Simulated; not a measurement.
Gas-phase electronic energies from the program, PBE0-D4/def2-TZVP geometries. CCSD(T)/CBS adds triple-zeta CCSD(T) − MP2 to the extrapolated MP2 energy (def2 sets, frozen cores). This one scheme is used for every species. For As outer-core shells are correlated without core-valence functions, which leaves a few kJ/mol of doubt a bond. Scalar relativity is left out up to krypton. Each species was taken in one conformer, which may not be the lowest.

Reaction (ligand exchange at the As–C bond): `CC[AsH]C` + NH₃ → `CC[AsH]N` + CH₄

```csv
species,CCSD(T)/CBS(def2) energy (Eh)
`CC[AsH]C`,-2354.58221
NH₃,-56.50880
`CC[AsH]N`,-2370.62924
CH₄,-40.46206
```

Question: Work out ΔE.

Answer: ΔE = (-2370.62924) + (-40.46206) − (-2354.58221) − (-56.50880) = -0.00029 Eh = -0.8 kJ/mol.

Largest T1 diagnostic among the species: 0.010.

In def2-TZVPP, CCSD(T) changes the Hartree–Fock value by +8.2 kJ/mol (the triples alone add +0.4 kJ/mol) and MP2 changes it by +9.0 kJ/mol.

Wall-clock times of runs on species here: CCSD(T)/def2-TZVPP single point (4 runs), 0.55 s to 4.3 min each. They ran on 2 to 4 threads of various AMD EPYC, Arm Neoverse and Intel Xeon processors (where recorded). Some shared hosts; development build.
